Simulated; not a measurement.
All-electron atom: Bh LXXVI in [Ar] 3d10 4s2 4p2.

Method: Dirac Kohn-Sham, PBE, spin-unpolarised, spherical densities, finite nucleus; open shells are shared between the two j in proportion to 2j + 1; Fermi nuclear charge, rms radius 5.97 fm (estimated from 0.836 A^(1/3) + 0.57 fm); computed with a radial shooting solver on a logarithmic mesh with Libxc functionals.

Energy parts (Ry):
| part | energy |
|---|---|
| total | -72623.6929 |
| kinetic | 102219.2129 |
| electron-nucleus | -184268.8065 |
| Hartree | 10278.3985 |
| exchange-correlation | -852.4978 |

Orbitals (lengths in bohr, moments of r in powers of bohr):
| orbital | occ. | eigenvalue (Ry) | <r> | <1/r> | <r^2> | small-component weight |
|---|---|---|---|---|---|---|
| 1s1/2 | 2 | -12830.97 | 0.01070 | 166.2 | 0.0001652 | 1.83e-01 |
| 2s1/2 | 2 | -2857.025 | 0.04386 | 43.88 | 0.002357 | 4.48e-02 |
| 2p1/2 | 2 | -2789.918 | 0.03447 | 44.19 | 0.001547 | 4.53e-02 |
| 2p3/2 | 4 | -2170.526 | 0.04691 | 27.28 | 0.002686 | 3.54e-02 |
| 3s1/2 | 2 | -1019.063 | 0.1139 | 15.85 | 0.01500 | 1.62e-02 |
| 3p1/2 | 2 | -988.2180 | 0.1055 | 15.83 | 0.01315 | 1.62e-02 |
| 3p3/2 | 4 | -834.0063 | 0.1263 | 11.32 | 0.01856 | 1.34e-02 |
| 3d3/2 | 4 | -787.8219 | 0.1077 | 11.19 | 0.01355 | 1.32e-02 |
| 3d5/2 | 6 | -759.3904 | 0.1135 | 10.45 | 0.01491 | 1.26e-02 |
| 4s1/2 | 2 | -501.5905 | 0.2265 | 7.541 | 0.05808 | 7.54e-03 |
| 4p1/2 | 0.666667 | -487.6581 | 0.2205 | 7.485 | 0.05552 | 7.48e-03 |
| 4p3/2 | 1.33333 | -432.7848 | 0.2497 | 5.883 | 0.07091 | 6.54e-03 |
| 4d3/2 | 0 | -412.6801 | 0.2355 | 5.763 | 0.06375 | 6.34e-03 |
| 4d5/2 | 0 | -402.2272 | 0.2429 | 5.491 | 0.06763 | 6.14e-03 |
| 5s1/2 | 0 | -297.5873 | 0.3796 | 4.371 | 0.1618 | 4.34e-03 |
| 5p1/2 | 0 | -290.7092 | 0.3758 | 4.339 | 0.1595 | 4.30e-03 |
| 5p3/2 | 0 | -265.0228 | 0.4131 | 3.599 | 0.1924 | 3.89e-03 |

The highest occupied level is 4p3/2 at -5888.3 eV. For comparison, the ionisation energy in NIST's Atomic Spectra Database is 6650 eV (theoretical). In exact Kohn-Sham theory the highest level is minus the ionisation energy, but local and semilocal functionals leave it too shallow, through self-interaction and a potential that decays too fast; potentials with the right tail come closer. The density falls to 0.001 e/bohr^3 at r = 0.63 bohr. Summed over all electrons, <r^2> = 0.5408 bohr^2, which gives a Langevin (diamagnetic) susceptibility term of -0.428 x 10^-6 cm^3/mol. The electron density at the nucleus is 2.243e+07 e/bohr^3.

Beside tabulated values, note that spin-unpolarised runs miss the spin-polarisation part of the exchange energy of open shells.

Timing: the run behind this took 0.13 s of wall time on one thread (processor not recorded).
